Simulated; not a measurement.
Program: an electronic-structure code. Geometries: PBE0-D4/def2-TZVP. ΔE: electronic, gas phase. CCSD(T)/CBS is the MP2 limit (def2-TZVPP, def2-QZVPP) plus CCSD(T) − MP2 in def2-TZVPP, frozen cores. DFT in def2-TZVPP. Each species was taken in one conformer, which may not be the lowest.

Consider the substitution at a C–C bond: `CC1=CC(=O)OC1=O` + `N=C(N)S` → `CSC(=N)N` + maleic anhydride.

```json
{"level": "B2PLYP", "ΔE (kJ/mol)": "32.6"}
{"level": "MP2/CBS(def2)", "ΔE (kJ/mol)": "31.0"}
```

(1) What does CCSD(T)/CBS give? (An estimate is asked.)

Largest T1 diagnostic among the species: 0.017.

Results:

(1) The calculation gave: +31.1 kJ/mol. The listed levels differ from it by 1.5, -0.1 kJ/mol.

CCSD(T)/CBS has its own doubt, a few kJ/mol and more with outer-core shells, so smaller differences from it don't rank the levels.

Wall times of runs on species here: PBE0-D4/def2-TZVP vibrational analysis (3 runs), 29 s to 2.5 min each. They ran on 2 to 4 threads of various AMD EPYC, Arm Neoverse and Intel Xeon processors, plus one NVIDIA H100 GPU for one of the runs. Shared hosts and GPUs; development build.
